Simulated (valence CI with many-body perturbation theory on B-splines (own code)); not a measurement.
E1 line list for No⁷¹⁺

Calculated by relativistic CI+MBPT: three valence electrons over a frozen Dirac-Fock core [Ar] 3d10, radial functions for each j: 11 s, 11 p, 9 d, 7 f, 5 g, 2 h, 1 i, with the one-electron correlation potential Σ1 (screened to all orders), the two-electron term Σ2, the three-electron term Σ3, Breit, model QED; selected single and double excitations, second order for the rest (own B-spline code, finite nucleus).

No measured spectrum was set against this ion. As an estimate, large intervals hold to a few tenths of a per cent, small ones and those within an open d or f shell to about a per cent.

Lines 151 to 200 of 280 in falling wavelength, among levels below 1881.7 eV, chosen from the strongest by gf and those to the six lowest levels. Wavelengths and rates use the calculated energies. Electric multipoles are in the length gauge, E1 and E2 with the static RPA response of the core. Weak lines are less certain than strong ones. Lines between different terms over intervals too small for the method are left out, as are lines whose strength nearly cancels. The highest levels of a list are the least certain.

Levels are named by their leading jj configuration (3d3/2^4 stands for four electrons in 3d with j = 3/2), which in mixed levels can hold well under half, so a name can repeat and another be missing. Letters in brackets count levels of one name in rising energy.

```tsv
λ vac (nm)	Upper	Lower	A (s⁻¹)	S (a.u.) with core polarisation	S without
1.669	(4s 4p3/2 4d3/2) J=3/2 [b]	(4s^2 4d3/2) J=3/2	8.09e+12	7.44e-02	7.78e-02
1.668	(4p1/2 4p3/2^2) J=1/2	(4s 4p1/2 4p3/2) J=1/2	2.99e+12	1.37e-02	1.43e-02
1.664	(4p1/2 4p3/2 4d5/2) J=7/2 [b]	(4s 4p1/2 4d5/2) J=5/2 [b]	2.29e+12	4.16e-02	4.35e-02
1.664	(4p1/2 4p3/2 4d3/2) J=3/2 [b]	(4s 4p1/2 4d3/2) J=1/2	2.88e+12	2.62e-02	2.74e-02
1.663	(4p1/2 4p3/2 4d3/2) J=7/2	(4s 4p1/2 4d3/2) J=5/2	8.60e+12	1.56e-01	1.63e-01
1.662	(4p1/2 4p3/2^2) J=1/2	(4s 4p1/2 4p3/2) J=3/2 [b]	9.64e+12	4.36e-02	4.57e-02
1.659	(4p1/2^2 4p3/2) J=3/2	(4s 4p1/2^2) J=1/2	4.75e+12	4.28e-02	4.47e-02
1.658	(4p1/2 4p3/2 4d3/2) J=1/2 [b]	(4s 4p1/2 4d3/2) J=1/2	4.95e+12	2.23e-02	2.33e-02
1.657	(4s 4p1/2 4p3/2) J=3/2 [b]	(4s^2 4p1/2) J=1/2	7.04e+12	6.32e-02	6.61e-02
1.656	(4p1/2 4p3/2 4d3/2) J=5/2 [a]	(4s 4p1/2 4d3/2) J=3/2 [a]	3.43e+12	4.62e-02	4.83e-02
1.656	(4p1/2 4p3/2 4d5/2) J=3/2 [a]	(4s 4p1/2 4d5/2) J=5/2 [a]	2.29e+12	2.05e-02	2.15e-02
1.655	(4p1/2 4p3/2 4d5/2) J=1/2	(4s 4p1/2 4d5/2) J=3/2	5.11e+12	2.29e-02	2.39e-02
1.655	(4p1/2 4p3/2^2) J=3/2	(4s 4p1/2 4p3/2) J=5/2	1.10e+12	9.88e-03	1.03e-02
1.654	(4s 4p3/2 4d3/2) J=5/2 [b]	(4s^2 4d3/2) J=3/2	1.72e+13	2.31e-01	2.41e-01
1.652	(4s 4p3/2^2) J=1/2	(4s^2 4p3/2) J=3/2	8.87e+12	3.95e-02	4.13e-02
1.651	(4p1/2 4p3/2 4d5/2) J=5/2 [a]	(4s 4p1/2 4d5/2) J=5/2 [a]	6.27e+11	8.35e-03	8.74e-03
1.651	(4p1/2 4p3/2^2) J=5/2	(4s 4p1/2 4p3/2) J=5/2	5.06e+12	6.74e-02	7.05e-02
1.651	(4p1/2 4p3/2 4d5/2) J=3/2 [b]	(4s 4p1/2 4d5/2) J=5/2 [b]	5.94e+12	5.27e-02	5.51e-02
1.650	(4s 4p1/2 4p3/2) J=1/2	(4s^2 4p1/2) J=1/2	1.24e+13	5.49e-02	5.74e-02
1.650	(4s 4p3/2 4d3/2) J=1/2 [b]	(4s^2 4d3/2) J=3/2	1.36e+13	6.03e-02	6.31e-02
1.648	(4p1/2 4p3/2 4d3/2) J=3/2 [a]	(4s 4p1/2 4d3/2) J=3/2 [a]	5.86e+12	5.18e-02	5.42e-02
1.647	(4p1/2 4p3/2 4d3/2) J=1/2 [a]	(4s 4p1/2 4d3/2) J=3/2 [a]	8.80e+12	3.88e-02	4.06e-02
1.646	(4s 4p3/2 4d5/2) J=3/2 [b]	(4s^2 4d5/2) J=5/2	1.09e+13	9.59e-02	1.00e-01
1.644	(4p1/2 4p3/2 4d5/2) J=7/2 [b]	(4s 4p1/2 4d5/2) J=7/2	3.01e+12	5.27e-02	5.51e-02
1.642	(4s 4p3/2^2) J=3/2	(4s^2 4p3/2) J=3/2	1.82e+13	1.59e-01	1.67e-01
1.636	(4s 4p3/2 4d5/2) J=5/2 [b]	(4s^2 4d5/2) J=5/2	1.02e+13	1.32e-01	1.38e-01
1.624	(4p1/2 4p3/2^2) J=3/2	(4s 4p1/2 4p3/2) J=3/2 [a]	7.92e+12	6.70e-02	7.01e-02
1.621	(4p1/2 4p3/2 4d5/2) J=5/2 [b]	(4s 4p1/2 4d5/2) J=5/2 [a]	4.12e+12	5.20e-02	5.44e-02
1.621	(4p1/2 4p3/2^2) J=5/2	(4s 4p1/2 4p3/2) J=3/2 [a]	2.78e+10	3.50e-04	3.68e-04
1.616	(4p1/2 4p3/2 4d3/2) J=5/2 [b]	(4s 4p1/2 4d3/2) J=5/2	5.99e+11	7.49e-03	7.85e-03
1.607	(4p1/2 4p3/2 4d5/2) J=3/2 [b]	(4s 4p1/2 4d5/2) J=5/2 [a]	8.51e+11	6.98e-03	7.30e-03
1.593	(4p1/2 4p3/2^2) J=1/2	(4s 4p1/2 4p3/2) J=3/2 [a]	5.41e+11	2.16e-03	2.26e-03
1.588	(4p1/2 4p3/2 4d3/2) J=5/2 [b]	(4s 4p1/2 4d3/2) J=3/2 [a]	9.52e+11	1.13e-02	1.18e-02
1.568	(4s 4p1/2 4d3/2) J=3/2 [a]	(4s 4p1/2^2) J=1/2	4.47e+11	3.40e-03	3.56e-03
1.558	(4s 4p3/2 4d3/2) J=3/2 [a]	(4s 4p1/2 4p3/2) J=3/2 [b]	4.07e+10	3.04e-04	3.18e-04
1.558	(4p1/2 4p3/2 4d3/2) J=3/2 [a]	(4p1/2^2 4p3/2) J=3/2	9.10e+11	6.79e-03	7.12e-03
1.558	(4s 4p3/2 4d3/2) J=1/2 [a]	(4s 4p1/2 4p3/2) J=3/2 [b]	5.16e+11	1.93e-03	2.02e-03
1.556	(4s 4p3/2 4d3/2) J=5/2 [a]	(4s 4p1/2 4p3/2) J=3/2 [b]	3.86e+11	4.31e-03	4.51e-03
1.549	(4s 4d3/2^2) J=3/2	(4s 4p1/2 4d3/2) J=3/2 [b]	6.67e+11	4.89e-03	5.14e-03
1.549	(4s 4p1/2 4f5/2) J=5/2 [a]	(4s^2 4p3/2) J=3/2	1.78e+09	1.96e-05	2.06e-05
1.541	(4s 4d3/2^2) J=3/2	(4s 4p1/2 4d3/2) J=1/2	1.09e+13	7.85e-02	8.23e-02
1.529	(4s 4d3/2^2) J=5/2	(4s 4p1/2 4d3/2) J=3/2 [b]	1.52e+13	1.61e-01	1.68e-01
1.524	(4s 4p3/2 4d3/2) J=3/2 [a]	(4s 4p1/2 4p3/2) J=5/2	1.96e+12	1.37e-02	1.44e-02
1.522	(4s 4p3/2 4d3/2) J=5/2 [a]	(4s 4p1/2 4p3/2) J=5/2	8.63e+12	9.02e-02	9.46e-02
1.521	(4p1/2^2 4f5/2) J=5/2	(4s 4p1/2 4p3/2) J=3/2 [b]	3.65e+10	3.80e-04	3.97e-04
1.514	(4s 4p3/2 4d3/2) J=3/2 [b]	(4s 4p1/2 4p3/2) J=1/2	7.10e+12	4.86e-02	5.10e-02
1.513	(4s 4p1/2 4f5/2) J=5/2 [b]	(4s^2 4p3/2) J=3/2	1.15e+10	1.18e-04	1.24e-04
1.511	(4s 4p1/2 4f5/2) J=3/2	(4s^2 4p3/2) J=3/2	1.02e+11	6.95e-04	7.27e-04
1.511	(4s 4p3/2 4d3/2) J=7/2	(4s 4p1/2 4p3/2) J=5/2	1.11e+13	1.51e-01	1.58e-01
1.509	(4s 4d3/2^2) J=1/2	(4s 4p1/2 4d3/2) J=3/2 [b]	1.60e+13	5.42e-02	5.68e-02
```

The run behind this needed 2 min of wall time on one thread of Arm Neoverse V1. The host was shared with other jobs, which can slow a run.
